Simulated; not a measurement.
Consider the ligand exchange at the Si–N bond: `O=C=N[SiH](F)Cl` + `[OH][GeH3]` → `F[SiH](Cl)[O][GeH3]` + `N=C=O`.

Calculated with an electronic-structure code (gas phase, PBE0-D4/def2-TZVP geometries, no zero-point term in ΔE). CCSD(T)/CBS is the MP2 limit (def2-TZVPP, def2-QZVPP) plus CCSD(T) − MP2 in def2-TZVPP, frozen cores. This one scheme is used for every species. Functionals use def2-TZVPP. B3LYP here is the variant with VWN-RPA as its local correlation; programs differ in this. For Ge outer-core shells are correlated without core-valence functions, which leaves a few kJ/mol of doubt a bond. Scalar relativity is left out up to krypton. One conformer a species, not always the lowest.

| level | ΔE (kJ/mol) |
| --- | --- |
| PBE-D4 | -34.5 |
| r2SCAN-D4 | -38.2 |
| B97M-V | -36.9 |
| PBE0-D4 | -34.6 |
| B3LYP | -35.0 |
| HF/def2-TZVPP | -37.1 |
| CCSD(T)/def2-TZVPP | -39.4 |
| HF/CBS(def2) | -38.2 |

(1) What does CCSD(T)/CBS give? (Estimate.)

(2) What do rigid-rotor, harmonic-oscillator terms from PBE0-D4/def2-TZVP frequencies (298.15 K, 1 bar) make of the CCSD(T)/CBS value? (Estimate.)

Largest T1 diagnostic among the species: 0.018.

Results:

(1) The calculation gave: -39.1 kJ/mol. The listed levels differ from it by 4.6, 0.9, 2.2, 4.5, 4.1, 2.0, -0.3, 0.9 kJ/mol.

(2) The calculation gave: ΔZPE = -2.4 kJ/mol, ΔH = -41.0 kJ/mol, ΔS = -6 J/(mol·K), ΔG = -39.0 kJ/mol. Modes under 50 cm⁻¹ make the entropy rough.

Leaving LDA and LC-ωPBE aside and taking each functional with its dispersion term where it has one, the values, not all of them listed here, spread over 7.8 kJ/mol, from BHLYP-D4 to revPBE-D4. LDA lies −3.7 kJ/mol from PBE without D4. The D4 term adds −3.5 kJ/mol with B3LYP and −1.9 kJ/mol with PBE0; it sums over pairs of atoms, weighted by their polarisabilities, and B3LYP, whose exchange is more repulsive, gets the larger term.

CCSD(T)/CBS has its own doubt, a few kJ/mol and more with outer-core shells, so smaller differences from it don't rank the levels.

Wall times of runs on species here (4 to 9 atoms): revPBE-D4/def2-TZVPP single point (4 runs), 0.35 to 2 s each on 2 to 4 threads; PBE-D4/def2-TZVPP single point (4 runs), 0.4 to 2.4 s each on 2 to 4 threads; BHLYP-D4/def2-TZVPP single point (4 runs), 0.45 to 3.6 s each on 2 to 4 threads; MP2/def2-QZVPP single point (2 runs), 18 to 22 s each on 4 threads; CCSD(T)/def2-QZVPP single point (2 runs), 28 to 29 s each on 2 to 4 threads; PBE0-D4/def2-TZVP vibrational analysis (4 runs), 11 s to 2.3 min each on 2 to 4 threads. They ran on Arm Neoverse V2 or Intel Xeon 6975P-C (where recorded). Some hosts were shared, and the program was a development build.
